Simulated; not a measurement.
Coulomb parameter of the 5f shell of the einsteinium ion Es+ in the model configuration [Rn] 5f11 7s1, as a second difference U = [E(n + 0.5) + E(n - 0.5) - 2 E(n)] / (0.5)^2 with all orbitals relaxed. "Bare": the charge of the atom changes with n. "Screened": the 7s shell takes up the change at fixed total charge, which measures U(5f,5f) + U(7s,7s) - 2 U(5f,7s). All-electron calculation, Dirac Kohn-Sham, PBEsol, spin-unpolarised, spherical densities, point nucleus; open shells are shared between the two j in proportion to 2j + 1. Program: a radial shooting solver on a logarithmic mesh with Libxc functionals.

| case | configuration | E - E(n) (eV) |
|---|---|---|
| start | [Rn] 5f11 7s1 | 0.000 |
| bare +0.5 | [Rn] 5f11.5 7s1 | -4.048 |
| bare -0.5 | [Rn] 5f10.5 7s1 | 7.180 |
| screened +0.5 | [Rn] 5f11.5 7s0.5 | -0.372 |
| screened -0.5 | [Rn] 5f10.5 7s1.5 | 1.311 |

U(bare) = 12.529 eV, U(screened by 7s) = 3.757 eV.

Time and hardware: 5 timed runs behind this needed 0.29 to 0.32 s of wall time each (median 0.31 s), on one thread (processor not recorded).
